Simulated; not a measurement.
The gradient vanishes at this geometry of SiF(CH3) (point group Cs).

```xyz
6

Si    -0.7805     0.0000     1.2083
F      0.5988     0.0000     2.0982
C     -0.0402     0.0000    -0.5440
H      1.0586     0.0000    -0.5715
H     -0.4183    -0.8797    -1.0955
H     -0.4183     0.8797    -1.0955
```
Charge 0, spin multiplicity 1.

Q: Minimum or saddle, according to PBE-D3(BJ)/def2-TZVP, restricted as run?

A: First-order saddle, 85i cm⁻¹. Modes (cm⁻¹): 85i, 273, 550, 609, 707, 795, 1192, 1374, 1379, 2937, 3002, 3057. The lowest imaginary mode moves mainly H6, H5, H4. Stepping along it and relaxing lowers the energy by 1.41 kJ/mol: the bonds are kept, in a shape that is bent, 98° (that point against this one: another conformation, F–Si–C–H torsions 58/59/180° against 0/123°), and the point group is then Cs (minimum). The finite-difference Hessian keeps the D3 coordination weights fixed.
